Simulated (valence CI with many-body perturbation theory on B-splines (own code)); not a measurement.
**E1 line list for Ac73+**

Method: relativistic CI+MBPT: six valence electrons over a frozen Dirac-Fock core [Ne], a basis of 9 s, 9 p, 8 d, 6 f, 3 g, 1 h functions for each j, with the one-electron correlation potential Σ1, the two-electron term Σ2, the three-electron term Σ3, Breit, model QED; selected CI, second order for the rest, scaled by the run's own slope (own B-spline code, finite nucleus).

The last digits are not significant, and no measured levels were compared; by estimate large intervals hold to a few tenths of a per cent, small ones and those within an open d or f shell to about a per cent. Among the levels kept, up to 1200 cm⁻¹ of a level comes from second order outside the variational space, and about a tenth of that is noise between levels of different J, which matters for small intervals.

Lines 151 to 165 of 165 in falling wavelength, among levels below 1407.0 eV, chosen from the strongest by gf and those to the six lowest levels. Wavelengths and rates use the calculated energies. Electric multipoles are in the length gauge with retardation, E1 and E2 with the static RPA response of the core. Weak lines are less certain than strong ones. Lines between different terms over intervals too small for the method are left out, as are lines whose strength nearly cancels. The highest levels of a list are the least certain.

Levels are named by their leading jj configuration (3d3/2^4 stands for four electrons in 3d with j = 3/2), which in mixed levels can hold well under half, so a name can repeat and another be missing. Letters in brackets count levels of one name in rising energy.

| λ vac (nm) | Upper | Lower | A (s⁻¹) | log gf | Branch % |
| --- | --- | --- | --- | --- | --- |
| 1.030 | (3s^2 3p1/2 3p3/2^2 3d3/2) J=3 [b] | (3s^2 3p1/2^2 3p3/2^2) J=2 | 1.29e+13 | 0.16 | 99.9 |
| 1.021 | (3s^2 3p1/2 3p3/2^2 3d3/2) J=1 [d] | (3s^2 3p1/2^2 3p3/2^2) J=0 | 1.86e+13 | -0.06 | 63.9 |
| 1.020 | (3s^2 3p1/2 3p3/2^2 3d3/2) J=2 [c] | (3s^2 3p1/2^2 3p3/2^2) J=2 | 2.01e+13 | 0.20 | 100.0 |
| 1.013 | (3s^2 3p1/2 3p3/2^2 3d3/2) J=1 [c] | (3s^2 3p1/2^2 3p3/2^2) J=2 | 1.92e+13 | -0.05 | 96.3 |
| 0.9999 | (3s^2 3p1/2 3p3/2^2 3d3/2) J=1 [d] | (3s^2 3p1/2^2 3p3/2^2) J=2 | 1.05e+13 | -0.33 | 36.1 |
| 0.9295 | (3s^2 3p1/2 3p3/2^2 3d5/2) J=1 [a] | (3s^2 3p1/2^2 3p3/2^2) J=0 | 2.89e+10 | -2.95 | 8.5 |
| 0.9269 | (3s^2 3p1/2 3p3/2^2 3d5/2) J=3 [a] | (3s^2 3p1/2^2 3p3/2^2) J=2 | 7.27e+09 | -3.18 | 49.1 |
| 0.9123 | (3s^2 3p1/2 3p3/2^2 3d5/2) J=1 [a] | (3s^2 3p1/2^2 3p3/2^2) J=2 | 1.01e+09 | -4.42 | 0.3 |
| 0.9045 | (3s^2 3p1/2 3p3/2^2 3d5/2) J=1 [b] | (3s^2 3p1/2^2 3p3/2^2) J=0 | 1.00e+10 | -3.43 | 0.6 |
| 0.8980 | (3s^2 3p1/2 3p3/2^2 3d5/2) J=2 [a] | (3s^2 3p1/2^2 3p3/2^2) J=2 | 3.97e+08 | -4.62 | 0.7 |
| 0.8926 | (3s^2 3p1/2 3p3/2^2 3d5/2) J=3 [b] | (3s^2 3p1/2^2 3p3/2^2) J=2 | 3.31e+07 | -5.56 | 0.6 |
| 0.8900 | (3s^2 3p1/2 3p3/2^2 3d5/2) J=2 [b] | (3s^2 3p1/2^2 3p3/2^2) J=2 | 7.86e+09 | -3.33 | 0.6 |
| 0.8882 | (3s^2 3p1/2 3p3/2^2 3d5/2) J=1 [b] | (3s^2 3p1/2^2 3p3/2^2) J=2 | 3.18e+11 | -1.95 | 17.7 |
| 0.8834 | (3s^2 3p1/2 3p3/2^2 3d5/2) J=3 [c] | (3s^2 3p1/2^2 3p3/2^2) J=2 | 2.33e+10 | -2.72 | 1.4 |
| 0.8820 | (3s^2 3p1/2 3p3/2^2 3d5/2) J=2 [c] | (3s^2 3p1/2^2 3p3/2^2) J=2 | 7.43e+10 | -2.36 | 3.6 |

Run time: the run behind this took 7.6 min (wall time) on one thread of Intel Xeon at 2.3 GHz. The host was shared with other jobs, which can slow a run.
